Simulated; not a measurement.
All-electron atom: the manganese ion Mn2+ in [Ar] 3d5.

Method: non-relativistic Kohn-Sham, LDA (Slater exchange, VWN5 correlation), spin-polarised, spherical densities, point nucleus; open shells are filled with parallel spins first; computed with a radial shooting solver on a logarithmic mesh with Libxc functionals.

Energy parts (eV):
| part | energy |
|---|---|
| total | -31232.386 |
| kinetic | 31194.368 |
| electron-nucleus | -73881.378 |
| Hartree | 12795.032 |
| exchange-correlation | -1340.408 |

Orbitals (lengths in bohr, moments of r in powers of bohr):
orbital  occ.  eigenvalue (eV)       <r^4>
1s up       1        -6376.242  0.00006639
1s down     1        -6376.234  0.00006638
2s up       1        -748.7334     0.01568
2s down     1        -746.3637     0.01554
2p up       3        -645.0966     0.01180
2p down     3        -643.2880     0.01166
3s up       1        -103.1252       1.192
3s down     1         -98.0086       1.223
3p up       3         -73.5734       1.644
3p down     3         -68.5642       1.722
3d up       5         -26.2419       6.268
3d down     0         -21.6612       8.730
4s up       0         -19.8973       81.12
4s down     0         -18.0786       100.3
4p up       0         -14.2097       159.9
4p down     0         -12.9052       207.8

The highest occupied level is 3d up at -26.242 eV. The spin density at the nucleus is -0.999 e/bohr^3 (1s -0.061, 2s -1.760, 3s 0.822), a Fermi contact field of -52.4 T. The density falls to 0.001 e/bohr^3 at r = 3.04 bohr. Virial ratio -V/T = 2.00122. The electron density at the nucleus is 1.051e+04 e/bohr^3. For comparison, the ionisation energy in NIST's Atomic Spectra Database is 33.67 eV (measured). In exact Kohn-Sham theory the highest level is minus the ionisation energy, but local and semilocal functionals leave it too shallow, through self-interaction and a potential that decays too fast; potentials with the right tail come closer. Spin moment in Bohr magnetons: 5.

Run on one thread of a shared host, so times are rough (Arm Neoverse N1): 0.18 s of CPU time, 0.18 s wall, 15 iterations on 2486 mesh points.
